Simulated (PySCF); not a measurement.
Spectrum to structure. Computed with TDDFT wB97X-D/def2-SVPD, vertical, gas phase, core orbitals frozen in the response in PySCF. Geometries: PBE0-D3(BJ)/def2-SVP, one conformer each.

```json
{"state": "S1", "ν̃ (cm⁻¹)": "55420", "f": "0.0025", "main configurations (H = HOMO, L = LUMO)": "H→L+1 (43%), H-2→L+1 (24%)"}
{"state": "S2", "ν̃ (cm⁻¹)": "61210", "f": "0.0052", "main configurations (H = HOMO, L = LUMO)": "H-3→L+1 (21%), H-1→L+1 (20%), H→L+5 (10%)"}
{"state": "S3", "ν̃ (cm⁻¹)": "62910", "f": "0.0058", "main configurations (H = HOMO, L = LUMO)": "H→L+1 (22%), H-4→L+1 (19%), H→L (15%)"}
{"state": "S4", "ν̃ (cm⁻¹)": "64250", "f": "0.030", "main configurations (H = HOMO, L = LUMO)": "H-1→L+1 (24%), H-3→L+1 (9%), H-1→L (8%)"}
{"state": "S5", "ν̃ (cm⁻¹)": "64680", "f": "0.0017", "main configurations (H = HOMO, L = LUMO)": "H-3→L+5 (28%), H→L (15%)"}
{"state": "S6", "ν̃ (cm⁻¹)": "65420", "f": "0.037", "main configurations (H = HOMO, L = LUMO)": "H→L (27%), H→L+4 (12%), H→L+1 (10%)"}
{"state": "S7", "ν̃ (cm⁻¹)": "66190", "f": "0.0024", "main configurations (H = HOMO, L = LUMO)": "H-1→L (41%), H-1→L+4 (29%), H-1→L+1 (11%)"}
{"state": "S8", "ν̃ (cm⁻¹)": "67380", "f": "0.036", "main configurations (H = HOMO, L = LUMO)": "H-2→L (17%), H-4→L+1 (16%), H-2→L+1 (10%)"}
{"state": "S9", "ν̃ (cm⁻¹)": "67970", "f": "0.024", "main configurations (H = HOMO, L = LUMO)": "H→L+2 (49%)"}
{"state": "S10", "ν̃ (cm⁻¹)": "68270", "f": "0.0057", "main configurations (H = HOMO, L = LUMO)": "H-2→L (17%), H-1→L+2 (11%), H-2→L+1 (10%)"}
```

Triplets computed (Tamm–Dancoff): 6.12, 6.45, 6.80, 7.21 eV.

Question: Which structure fits? All have the formula C6H12BNO.
A. `C[O+](C)[B@H-](C#N)C1CC1`
B. `C/C=C/N(C=O)B(C)C`
C. `C[NH2+][B@H-](C)c1ccco1`
D. `CC#CC[C@@H](C)OBN`

Answer: A. Its S1, at 6.87 eV, is the highest among the candidates; the nearest of the others has S1 at 6.50 eV. S1 is HOMO→LUMO+1 (43%), HOMO-2→LUMO+1 (24%). Löwdin shares by element: HOMO carbon 53% or more, boron 12% (atoms not listed hold the other 35%); LUMO carbon 30% or more, boron 12%, hydrogen 9% or more (atoms not listed hold the other 49%). At the same level the other candidates give, for their lowest levels:
- `C/C=C/N(C=O)B(C)C`: 5.03 eV (f 0.002); 5.79 eV (f 0.090); 6.37 eV (f 0.353); 6.78 eV (f 0.008); 7.01 eV (f 0.044); T1 4.24 eV; HOMO -8.94, LUMO 1.07 eV
- `CC#CC[C@@H](C)OBN`: 6.50 eV (f 0.000); 6.76 eV (f 0.008); 6.80 eV (f 0.000); 6.95 eV (f 0.035); 7.12 eV (f 0.012); T1 5.43 eV; HOMO -8.97, LUMO 1.94 eV
- `C[NH2+][B@H-](C)c1ccco1`: 5.89 eV (f 0.143); 6.04 eV (f 0.112); 6.69 eV (f 0.008); 6.91 eV (f 0.014); 6.96 eV (f 0.011); T1 3.99 eV; HOMO -7.68, LUMO 1.69 eV

Shape of the structure used: `[CH3:1][O+:2]([CH3:3])[B@H-:4]([C:5]#[N:6])[CH:7]1[CH2:8][CH2:9]1`: C1–O2–B4–C5 55°, O2–B4–C7–C8 -154°.

Timing: 4 timed runs behind this (TDDFT wB97X-D/def2-SVPD; inputs of 21 atoms) took 3.3 to 15 min of wall time each, on one thread of various Arm Neoverse processors. The hosts were shared with other jobs, which can slow a run.
